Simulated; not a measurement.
Gas-phase electronic energies from the program, PBE0-D4/def2-TZVP geometries. CCSD(T)/CBS adds triple-zeta CCSD(T) − MP2 to the extrapolated MP2 energy (def2 sets, frozen cores). This one scheme is used for every species. Functionals use def2-TZVPP. HSE06 is defined as in plane-wave codes. One conformer a species, not always the lowest.

Reaction (formal exchange of groups at the Si–C bond): `C[SiH2]O[SiH3]` + `CSSS` → `[SiH3]O[SiH2]S` + `CSSC`

| level | ΔE (kJ/mol) | difference from CCSD(T)/CBS |
| --- | --- | --- |
| LDA (SPW92) | -31.4 | 11.2 |
| PBE-D4 | -31.7 | 10.9 |
| BLYP-D4 | -28.8 | 13.8 |
| r2SCAN-D4 | -35.7 | 6.9 |
| B97M-V | -36.6 | 6.0 |
| r2SCANh-D4 | -37.7 | 4.9 |
| r2SCAN0-D4 | -40.5 | 2.1 |
| BHLYP-D4 | -42.0 | 0.6 |
| ωB97X-V | -44.6 | -2.0 |
| ωB97M-V | -41.2 | 1.4 |
| B2PLYP | -38.7 | 3.9 |
| revPBE | -29.9 | 12.7 |
| r2SCANh | -37.5 | 5.1 |
| HSE06 | -37.4 | 5.2 |
| MP2/def2-TZVPP | -48.0 | -5.4 |
| HF/def2-QZVPP | -48.7 | -6.1 |
| CCSD(T)/CBS | -42.6 | 0 |

Problem. What do rigid-rotor, harmonic-oscillator terms from PBE0-D4/def2-TZVP frequencies (298.15 K, 1 bar) make of the CCSD(T)/CBS value? (Estimate.)

Solution. The calculation gave: ΔZPE = +2.9 kJ/mol, ΔH = -40.0 kJ/mol, ΔS = -15 J/(mol·K), ΔG = -35.7 kJ/mol. Modes under 50 cm⁻¹ make the entropy rough.

Largest T1 diagnostic among the species: 0.014.

From PBE to PBE0 (25 % exact exchange), in def2-TZVPP and without D4, ΔE moves by −7.1 kJ/mol. At CCSD(T), def2-SVP lies −13.9 kJ/mol from the extrapolated value and def2-TZVPP −3.4 kJ/mol. Leaving LDA and LC-ωPBE aside and taking each functional with its dispersion term where it has one, the values, not all of them listed here, spread over 16.3 kJ/mol, from PBE-QIDH to BLYP-D4.

CCSD(T)/CBS has its own doubt, a few kJ/mol and more with outer-core shells, so smaller differences from it don't rank the levels.

Wall times of runs on species here (8 to 12 atoms): LC-wPBE/def2-TZVPP single point (3 runs), 2.8 to 6.5 s each; PBE0-D4/def2-TZVPP single point (4 runs), 4.2 to 9.5 s each; r2SCAN-D4/def2-TZVPP single point (4 runs), 5.5 to 15 s each; B97M-V/def2-TZVPP single point (4 runs), 9 to 25 s each; MP2/def2-QZVPP single point (3 runs), 23 to 77 s each; PBE0-D4/def2-TZVP vibrational analysis (4 runs), 2.3 to 9.3 min each. They ran on 2 threads of Arm Neoverse V1 or Intel Xeon Platinum 8559C (where recorded). Some hosts were shared with other jobs. The program was a development build.
